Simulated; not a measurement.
Reactions of CH9AlSi2 (`C[SiH]([AlH2])[SiH3]`).

Gas-phase electronic energies from the program, PBE0-D4/def2-TZVP geometries. CBS: MP2 limit from def2 TZ/QZ plus the TZ coupled-cluster correction, frozen cores. This one scheme is used for every species. DFT in def2-TZVPP. Each species was taken in one conformer, which may not be the lowest. Close contacts that the SMILES don't draw, and that count in the energies: H···Al 1.96 Å in `C[SiH]([SiH3])[S][AlH2]`.

```
                                                                    reaction  ωB97X-V (kcal/mol)  PBE-D4 (kcal/mol)
`C[SiH]([AlH2])[SiH3]` + `[AlH2][SH]` → `C[SiH]([SiH3])[S][AlH2]` + `[AlH3]`               -14.7              -13.4
`C[SiH]([AlH2])[SiH3]` + `C=C[SiH2]N` → `C=C[SiH2]NC` + `[AlH2][SiH2][SiH3]`                16.6               17.2
                          `C[SiH]([AlH2])[SiH3]` → `[CH3][Al]([SiH3])[SiH3]`                -2.0               -2.8
     `C[SiH]([AlH2])[SiH3]` + `O[SiH3]` → `[AlH2][SiH]([SiH3])O[SiH3]` + CH₄               -23.7              -21.1
                           `C[SiH]([AlH2])[SiH3]` → `[SiH3][CH2][AlH][SiH3]`                -1.6                1.1
                     `C[SiH]([AlH2])[SiH3]` + CH₄ → `C[SiH](C)[AlH2]` + SiH₄                 4.8                8.2
                `C[SiH]([AlH2])[SiH3]` + HCl → `[AlH2][SiH]([SiH3])Cl` + CH₄               -24.4              -23.5
```

Task: Give the CCSD(T)/CBS values in the same order. (Estimate.)

Result: Computed: -15.1, 17.7, -2.4, -23.6, -2.1, 5.1, -24.3 kcal/mol.

Largest T1 diagnostic: 0.013, for `[AlH2][SiH2][SiH3]`.

Wall times of runs on species here (2 to 14 atoms): PBE-D4/def2-TZVPP single point (16 runs), 0.25 to 6 s each on 2 to 4 threads, plus one NVIDIA H100 GPU for one of the runs; PBE0-D4/def2-TZVP vibrational analysis (14 runs), 1.5 s to 5.3 min each on 2 to 4 threads, plus one NVIDIA H100 GPU for one of the runs. They ran on various AMD EPYC, Arm Neoverse and Intel Xeon processors (where recorded). Some hosts and some GPUs were shared, so the times are rough. The program was a development build.
